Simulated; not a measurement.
`CC(=O)[SeH]` + `C[SiH]1CO1` → `C[Si]1([SeH])CO1` + `CC=O`  (formal exchange of groups at the Se–C bond)

Isolated molecules relaxed with PBE0-D4/def2-TZVP; ΔE leaves out vibrations. CCSD(T)/CBS adds triple-zeta CCSD(T) − MP2 to the extrapolated MP2 energy (def2 sets, frozen cores). This one scheme is used for every species. DFT in def2-TZVPP. For Se outer-core shells are correlated without core-valence functions, which leaves a few kJ/mol of doubt a bond. Scalar relativity is left out up to krypton. One conformer a species, not always the lowest.

| level | ΔE (kJ/mol) |
| --- | --- |
| r2SCAN-D4 | -67.4 |
| CCSD(T)/def2-TZVPP | -76.6 |

Problem. What does CCSD(T)/CBS give? (Best estimate.)

Solution. The calculation gave: -79.7 kJ/mol. The listed levels differ from it by 12.3, 3.1 kJ/mol.

Largest T1 diagnostic among the species: 0.014.

From PBE to PBE0 (25 % exact exchange), in def2-TZVPP and without D4, ΔE moves by −10.4 kJ/mol. In def2-TZVPP, CCSD(T) changes the Hartree–Fock value by +11.2 kJ/mol (the triples alone add +3.5 kJ/mol) and MP2 changes it by +9.8 kJ/mol.

CCSD(T)/CBS has its own doubt, a few kJ/mol and more with outer-core shells, so smaller differences from it don't rank the levels.

Wall-clock times of runs on species here (7 to 11 atoms): PBE0-D4/def2-TZVPP single point (4 runs), 0.75 to 16 s each; PBE0-D4/def2-TZVP vibrational analysis (3 runs), 21 s to 2.4 min each. They ran on 2 to 4 threads of various Arm Neoverse and Intel Xeon processors. The hosts were shared, and the program was a development build.
